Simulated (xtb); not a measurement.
xtb input (GFN2-xTB):

```bash
xtb mol.xyz --gfn 2 --ohess tight --chrg 0 --uhf 0
```
mol.xyz:
```
18

C      2.57855869    -0.20983234     0.03411098
C      1.14874229    -0.71330824    -0.17765535
C      0.05363668     0.07774435    -0.31527525
C      0.02180948     1.55124259    -0.24563050
C     -1.27018355    -0.59383886    -0.46138442
C     -2.19021957    -0.53123028     0.72328122
H      3.06238824    -0.77884123     0.78677877
H      3.14767186    -0.45603741    -0.93770257
H      2.68430467     0.79767450     0.23947940
H      1.05267297    -1.81516050    -0.32055735
H     -0.55829613     1.94090905    -0.99361966
H      1.01016098     2.01503556    -0.33581376
H     -0.39554076     1.92902868     0.70658885
H     -1.83996360    -0.17203500    -1.32024528
H     -1.14868074    -1.67835240    -0.74484563
H     -2.46230933     0.53823285     1.02466014
H     -1.68818181    -0.97954970     1.65648461
H     -3.15144637    -1.07950818     0.57227780
```

End of the output:

```
       3     98.75    -1.03723 ( 93.83%)    -0.85469 (  6.17%)    -1.02597
       4    182.20    -0.68746 ( 99.44%)    -0.67335 (  0.56%)    -0.68738
       5    205.94    -0.61996 ( 99.65%)    -0.63708 (  0.35%)    -0.62002
       6    274.40    -0.46759 ( 99.89%)    -0.55209 (  0.11%)    -0.46769
   ------------------------------------------------------------------------

   temp. (K)  partition function   enthalpy   heat capacity  entropy
                                   cal/mol     cal/K/mol   cal/K/mol   J/K/mol
 298.15  VIB   366.                 3571.386     21.979     22.658
         ROT  0.182E+06              888.752      2.981     27.048
         INT  0.665E+08             4460.138     24.960     49.706
         TR   0.747E+27             1481.254      4.968     39.186
         TOT                        5941.3919    29.9284    88.8920   371.9240

       T/K    H(0)-H(T)+PV         H(T)/Eh          T*S/Eh         G(T)/Eh
   ------------------------------------------------------------------------
    298.15    0.946821E-02    0.171783E+00    0.422354E-01    0.129548E+00
   ------------------------------------------------------------------------

         :::::::::::::::::::::::::::::::::::::::::::::::::::::
         ::                  THERMODYNAMIC                  ::
         :::::::::::::::::::::::::::::::::::::::::::::::::::::
         :: total free energy         -18.814545048786 Eh   ::
         ::.................................................::
         :: total energy              -18.944092698488 Eh   ::
         :: zero point energy           0.162314882486 Eh   ::
         :: G(RRHO) w/o ZPVE           -0.032767232784 Eh   ::
         :: G(RRHO) contrib.            0.129547649701 Eh   ::
         :::::::::::::::::::::::::::::::::::::::::::::::::::::

optimized geometry written to: xtbopt.xyz

           -------------------------------------------------
          | TOTAL ENERGY              -18.944092698488 Eh   |
          | TOTAL ENTHALPY            -18.772309605309 Eh   |
          | TOTAL FREE ENERGY         -18.814545048786 Eh   |
          | GRADIENT NORM               0.000022645696 Eh/α |
          | HOMO-LUMO GAP               5.079062093667 eV   |
           -------------------------------------------------

------------------------------------------------------------------------
------------------------------------------------------------------------
 total:
 SCF:
 ANC optimizer:
 analytical hessian:
```
